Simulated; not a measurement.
Isolated molecules relaxed with PBE0-D4/def2-TZVP; ΔE leaves out vibrations. CBS: MP2 limit from def2 TZ/QZ plus the TZ coupled-cluster correction, frozen cores. DFT in def2-TZVPP. B3LYP here is the variant with VWN-RPA as its local correlation; programs differ in this. For Ge outer-core shells are correlated without core-valence functions, which leaves a few kJ/mol of doubt a bond. Scalar relativity is left out up to krypton. Each species was taken in one conformer, which may not be the lowest.

`[CH3][GeH]1[CH2][CH2]1` + `CN[Si](N)(F)F` → `CN[Si](F)(F)NC` + `[CH2]1[CH2][GeH2]1`  (substitution at a C–Ge bond)

| level | ΔE (kcal/mol) | difference from CCSD(T)/CBS |
| --- | --- | --- |
| PBE-D4 | 15.3 | -1.6 |
| B3LYP-D4 | 15.0 | -1.9 |
| ωB97X-V | 15.4 | -1.5 |
| ωB97M-V | 16.2 | -0.7 |
| B2PLYP | 16.4 | -0.5 |
| PBE | 15.6 | -1.3 |
| r2SCAN | 16.4 | -0.5 |
| PBE0 | 15.9 | -1.0 |
| HF/def2-TZVPP | 15.1 | -1.8 |
| SCS-MP2/def2-TZVPP | 17.0 | 0.1 |
| CCSD/def2-TZVPP | 16.7 | -0.2 |
| CCSD(T)/def2-TZVPP | 16.8 | -0.1 |
| HF/def2-QZVPP | 14.9 | -2.0 |
| SCS-MP2/def2-QZVPP | 17.1 | 0.2 |
| HF/CBS(def2) | 14.9 | -2.0 |
| MP2/CBS(def2) | 18.3 | 1.4 |
| CCSD(T)/CBS | 16.9 | 0 |

Largest T1 diagnostic among the species: 0.011.

In def2-TZVPP, CCSD(T) changes the Hartree–Fock value by +1.7 kcal/mol (the triples alone add +0.1 kcal/mol) and MP2 changes it by +3.2 kcal/mol.

CCSD(T)/CBS has its own doubt, a few kJ/mol and more with outer-core shells, so smaller differences from it don't rank the levels.

Wall times of runs on species here (9 to 15 atoms): PBE0-D4/def2-TZVPP single point (4 runs), 2.4 to 4 s each on 2 to 4 threads, plus one NVIDIA H100 GPU for one of the runs; PBE0-D4/def2-TZVP vibrational analysis, 2.1 min on 2 threads. They ran on various AMD EPYC and Arm Neoverse processors. The hosts and some GPUs were shared, so the times are rough. The program was a development build.
